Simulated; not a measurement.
Reactions of C₃H₆OSi (`C#COC[SiH3]`).

Calculated with an electronic-structure code (gas phase, PBE0-D4/def2-TZVP geometries, no zero-point term in ΔE). CCSD(T)/CBS adds triple-zeta CCSD(T) − MP2 to the extrapolated MP2 energy (def2 sets, frozen cores). This one scheme is used for every species. Triplets are unrestricted, without spin–orbit coupling. One conformer a species, not always the lowest.

| reaction | HF/CBS(def2) (eV) | CCSD(T)/CBS(def2) (eV) |
| --- | --- | --- |
| `C#COC[SiH3]` + `NC(=O)S` → `O=C(S)N[SiH3]` + `C#COC` | -0.89 | -0.79 |
| `C#COC[SiH3]` → `C#CO[SiH3]` + `[CH2]` (triplet) | 1.29 | 2.93 |
| `C#COC[SiH3]` + `[OH][AlH][SiH3]` → `[SiH3]C[O][AlH][SiH3]` + `C#CO` | 0.16 | 0.15 |
| `C#COC[SiH3]` + H–F → `C#COCF` + SiH₄ | 0.16 | 0.53 |
| `C#COC[SiH3]` → `C#C[SiH2]CO` | -1.22 | -1.35 |
| `C#COC[SiH3]` → `O=C1CC[SiH2]1` | -1.86 | -2.09 |
| `C#COC[SiH3]` + `CCBO` → `CCBO[SiH3]` + `C#COC` | -1.39 | -1.10 |
| `C#COC[SiH3]` → `CC1[SiH2]C1=O` | -0.63 | -1.03 |
| `C#COC[SiH3]` + CH₄ → `C#COCC` + SiH₄ | 0.02 | 0.12 |
| `C#COC[SiH3]` + `N=C=C(O)F` → `OC(F)=C=N[SiH3]` + `C#COC` | -0.93 | -0.72 |

Largest T1 diagnostic: 0.016, for `CC1[SiH2]C1=O`.

Wall times of runs on species here (2 to 14 atoms): PBE0-D4/def2-TZVP relaxation (21 runs), 0.76 s to 1.9 min each; PBE0-D4/def2-TZVP vibrational analysis (15 runs), 1.2 s to 4 min each. They ran on 2 to 4 threads of various AMD EPYC, Arm Neoverse and Intel Xeon processors (where recorded). Some hosts were shared, and the program was a development build.
